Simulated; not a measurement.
A nudged elastic band was laid between two geometries of CH$_{4}$AsFS (8 atoms, charge 0, multiplicity 1).

The calculation used RKS B3LYP-D4/def2-SVP.

| Item | Value |
| --- | --- |
| movable images | 5 |
| climbing image | yes |
| spring | 5.0 eV/Å² |
| optimiser | quadratic models (default) |
| start path | through a guess of the saddle point |
| force threshold | 0.05 eV/Å |
| iteration limit | 60 |
| end points | relaxed |

First end point:

```xyz
8
Properties=species:S:1:pos:R:3
F -0.993 0.904 0.605
C 0.139 0.417 -0.005
S 1.421 -0.036 1.201
As -0.248 -1.197 -1.147
H 0.527 1.202 -0.674
H 1.738 1.229 1.568
H -0.906 -1.957 0.005
H -1.586 -0.619 -1.610
```

Last end point:

```xyz
8
Properties=species:S:1:pos:R:3
F -0.980 1.137 1.010
C -0.126 0.568 0.087
S 1.321 -0.185 0.875
As -1.205 -0.776 -0.955
H 0.196 1.359 -0.610
H 1.893 0.973 1.294
H -0.985 -1.903 0.056
H -0.021 -1.228 -1.813
```

(1) What changes between the two ends?

(2) What energy profile does the band end with?

(3) What is the geometry of the highest image?

The band took 10 iterations and roughly 2.4 core-minutes.

Answers

(1) No bond is made or broken. The height of As4 over the plane of its neighbours goes from 0.91 to -0.89 Å.

(2) The run converged. The highest image is number 2 of 0 to 6, 1.84 eV above the first end and 1.84 eV above the last; the last end lies 0.00 eV above the first. Neighbouring images differ by up to 1.5 eV, so the band resolves the path poorly. A vibrational analysis at the climbing image gives one clearly imaginary mode, 940i cm⁻¹: a first-order saddle point.

```json
{"image": "0", "path coordinate (Å)": "0.00", "energy (eV)": "0.00", "height of As4 over the plane of its neighbours (Å)": "0.91"}
{"image": "1", "path coordinate (Å)": "0.68", "energy (eV)": "0.34", "height of As4 over the plane of its neighbours (Å)": "0.68"}
{"image": "2", "path coordinate (Å)": "1.36", "energy (eV)": "1.84", "height of As4 over the plane of its neighbours (Å)": "-0.01"}
{"image": "3", "path coordinate (Å)": "1.94", "energy (eV)": "0.45", "height of As4 over the plane of its neighbours (Å)": "-0.64"}
{"image": "4", "path coordinate (Å)": "2.51", "energy (eV)": "0.07", "height of As4 over the plane of its neighbours (Å)": "-0.87"}
{"image": "5", "path coordinate (Å)": "3.09", "energy (eV)": "0.02", "height of As4 over the plane of its neighbours (Å)": "-0.89"}
{"image": "6", "path coordinate (Å)": "3.67", "energy (eV)": "0.00", "height of As4 over the plane of its neighbours (Å)": "-0.89"}
```

(3) 
```xyz
8
Properties=species:S:1:pos:R:3:forces:R:3
F -0.766 1.247 0.912 0.00 -0.02 -0.01
C 0.071 0.561 0.063 0.00 0.01 0.02
S 1.550 -0.016 0.965 0.01 0.00 0.01
As -0.729 -0.996 -0.775 -0.01 0.00 0.01
H 0.343 1.240 -0.759 -0.01 -0.01 -0.02
H 1.663 1.100 1.732 -0.01 -0.01 -0.01
H -0.755 -2.286 -0.049 0.00 0.00 0.00
H -1.286 -0.908 -2.144 0.01 0.01 0.00
```

Run time: 77 s on 2 threads of Intel(R) Xeon(R) Gold 6455B (Sapphire Rapids), with other jobs on the host, peak memory 0.24 GiB.
